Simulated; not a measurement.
Results of a calculation; reference values are marked as such.
All-electron atom: Ac I in [Rn] 6d1 7s2. Level of theory: scalar-relativistic Kohn-Sham, exchange-only r2SCAN, spin-unpolarised, spherical densities, finite nucleus; meta-GGA in the generalised Kohn-Sham scheme; Fermi nuclear charge, rms radius 5.6697 fm (a radial shooting solver on a logarithmic mesh with Libxc functionals).

Local quantities along the radius. ELF = 1/(1 + alpha^2) is the electron localisation function; alpha = (tau - tau_W)/tau_unif compares the Pauli kinetic energy density with that of the uniform gas. tau is taken from the large components.

r (bohr)	ELF	alpha
0.001105	1.000	0.02241
0.001546	0.999	0.02645
0.002163	0.999	0.03312
0.003027	0.998	0.04480
0.004236	0.996	0.06710
0.005927	0.987	0.1146
0.008294	0.950	0.2293
0.01161	0.782	0.5280
0.01624	0.435	1.140
0.02273	0.353	1.353
0.0318	0.610	0.7999
0.0445	0.742	0.5900
0.06227	0.505	0.9904
0.08714	0.382	1.272
0.1219	0.688	0.6732
0.1706	0.512	0.9756
0.2388	0.372	1.300
0.3341	0.718	0.6269
0.4676	0.444	1.119
0.6543	0.459	1.085
0.9156	0.626	0.7728
1.281	0.347	1.371
1.793	0.634	0.7599
2.509	0.443	1.121
3.511	0.204	1.978
4.912	0.600	0.8165
6.874	0.482	1.037
9.619	0.031	5.576
13.46	0.000	85.20

On this mesh the ELF has minima near r = 0.019, 0.074, 0.20, 0.55, 1.3, 3.5 bohr, which separate the shells, and maxima near 0.045 (0.74), 0.14 (0.69), 0.33 (0.72), 0.77 (0.65), 2.1 (0.64), 5.8 (0.63).

Time and hardware: the calculation behind this took 0.16 s of wall time on one thread of Intel Xeon Platinum 8488C. The host was shared, so the time is rough.
